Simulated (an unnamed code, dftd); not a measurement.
Species: CH2FNOSi, charge 0, singlet. CH2FNOSi (fluoro(isocyanato)silane, SMILES O=C=N[SiH2]F).
B3LYP-D3(BJ)/def2-TZVP minimum from the unnamed code:
```xyz
7

Si    -1.2007     0.3590    -0.1760
F     -1.5779    -0.0175     1.3297
N      0.4469     0.0397    -0.4329
C      1.5956    -0.2859    -0.3760
O      2.7194    -0.5926    -0.3474
H     -1.4456     1.7960    -0.3644
H     -2.0007    -0.4867    -1.0735
```

Quantity: enthalpy of formation at 298 K (by atomisation, with harmonic B3LYP-D3(BJ) thermal terms and the atoms' measured values of the G2/97 table; no spin-orbit terms), in kcal/mol. Open shells are spin-unrestricted; no spin-orbit coupling. Cores are frozen in correlated methods. Rows without X2C or -DK are non-relativistic. CBS(X,Y): correlation extrapolated as X^-3, Hartree-Fock from the larger set. A bracket is a step between two methods taken in the basis named. The functionals are non-relativistic, so their misses hold any scalar relativity. Double hybrids freeze cores in their MP2 part. '+ core + X2C': CCSD(T) terms for core correlation (cc-pwCVTZ, 1s frozen past Ne) and scalar relativity (cc-pVTZ-DK). Where a partner has so few electrons that a lower coupled-cluster level is exact, that level stands in.

```csv
level,program,enthalpy of formation at 298 K (kcal/mol),difference against the last row
HF/cc-pV(T+d)Z,unnamed code,92.2,231.3
PBE/def2-TZVPD,unnamed code,-160.2,-21.1
B3LYP-D3(BJ)/def2-TZVPD,unnamed code + dftd3,-139.0,0.1
B3LYP-D4/def2-TZVPD,unnamed code + dftd4,-138.6,0.5
r2SCANh/def2-TZVPD,unnamed code,-130.3,8.8
B2PLYP/def2-TZVPD,unnamed code,-133.5,5.6
B2GP-PLYP-D4/def2-TZVPD,unnamed code + dftd4,-131.8,7.3
B2GP-PLYP/def2-TZVPD,unnamed code,-130.6,8.5
CCSD/cc-pV(D+d)Z,unnamed code,-47.4,91.7
CCSD/cc-pV(T+d)Z,unnamed code,-94.2,44.9
CCSD(T)/cc-pV(D+d)Z,unnamed code,-59.7,79.4
CCSDT(Q)/cc-pV(D+d)Z,unnamed code,-60.8,78.3
"CCSD(T)/CBS(cc-pV(T+d)Z,cc-pV(Q+d)Z) + [CCSDT(Q) - CCSD(T)]/cc-pV(D+d)Z + core + X2C",unnamed code,-139.1,0.0
```
